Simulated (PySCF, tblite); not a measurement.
Isomers of C4H8FNSi. Computed with GFN2-xTB (tblite): harmonic, unscaled wavenumbers at the GFN2-xTB geometry, gas phase. Errors from tens to a few hundred cm⁻¹ against measured bands are possible. Modes of hydrogen on silicon can be 10 to 20 % off. One conformer each.

Electronic energies: PBE0/pcSseg-1 single points on the GFN2-xTB geometries (PySCF, gas phase).

```json
{"SMILES": "C[C@H](F)C[SiH2]C#N", "electronic energy, lowest = 0 (kcal/mol)": "32.7"}
{"SMILES": "N#CC[C@H]([SiH3])CF", "electronic energy, lowest = 0 (kcal/mol)": "49.6"}
{"SMILES": "C=CC(=C)[Si@H](N)F", "electronic energy, lowest = 0 (kcal/mol)": "0.0"}
{"SMILES": "N#CCC[C@@H](F)[SiH3]", "electronic energy, lowest = 0 (kcal/mol)": "51.1"}
```

**Question.** How do GFN2-xTB zero-point energies change the relative energies?

**Answer.** 
```tsv
SMILES	ZPE (kcal/mol)	of it from modes above 1550 cm⁻¹	electronic (kcal/mol)	with ZPE, lowest = 0 (kcal/mol)	lowest mode (cm⁻¹)	rings
C=CC(=C)[Si@H](N)F	69.1	40.0	0.0	0.0	47	0
C[C@H](F)C[SiH2]C#N	68.4	35.6	32.7	32.0	35	0
N#CC[C@H]([SiH3])CF	67.3	34.4	49.6	47.8	60	0
N#CCC[C@@H](F)[SiH3]	67.1	34.5	51.1	49.2	49	0
```

The zero-point energies span 2.0 kcal/mol, from `N#CCC[C@@H](F)[SiH3]` to `C=CC(=C)[Si@H](N)F`. The order is unchanged.

**Question.** And how do the electronic energies of GFN2-xTB itself compare?

**Answer.** `C=CC(=C)[Si@H](N)F` 0.0; `C[C@H](F)C[SiH2]C#N` 39.3; `N#CC[C@H]([SiH3])CF` 33.2; `N#CCC[C@@H](F)[SiH3]` 34.6 kcal/mol, lowest = 0. Against the energies above, taken from the same isomer `C=CC(=C)[Si@H](N)F`, the largest difference is 16.5 kcal/mol.

**Question.** What do entropy and thermal enthalpy add at 298.15 K and 1 bar (rigid rotor, harmonic oscillator, one conformer each)?

**Answer.** 
```
              SMILES  point group  symmetry number  S (cal/(mol K))  H − H(0) (kcal/mol)  ZPE + H − H(0) − TS (kcal/mol)
  C=CC(=C)[Si@H](N)F           C1                1             94.8                 6.60                            47.5
 C[C@H](F)C[SiH2]C#N           C1                1             96.4                 6.54                            46.2
 N#CC[C@H]([SiH3])CF           C1                1             93.6                 6.30                            45.7
N#CCC[C@@H](F)[SiH3]           C1                1             94.5                 6.35                            45.3
```

Wall-clock times with 15 atoms in the input: PBE0/pcSseg-1 NMR shielding in PySCF (4 runs), 38 to 50 s each. They ran on one thread of Arm Neoverse N1. Each time covers all that its run computed. The hosts were shared with other jobs, which can slow a run.
